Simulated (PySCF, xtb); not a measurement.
B(F)3(MeCN) (C₂H₃BF₃N), SMILES CC#N.FB(F)F (of its parts, which are bonded in the computed structure), neutral, multiplicity 1.

GFN2-xTB run with xtb at its own geometry gives an orbital gap of 4.80 eV and a dipole moment of 9.43 D.

Coordinates come from a B3LYP-D3(BJ)/def2-SVP optimisation. The structure was generated by enumeration; whether it is a known compound was not checked.

Question: What does PBE0/def2-TZVP (PySCF) give? (Estimate from the structure and the level; the computed values follow.)

Answer: gap 9.57 eV (levels -10.26 and -0.70 eV), dipole 8.35 D.
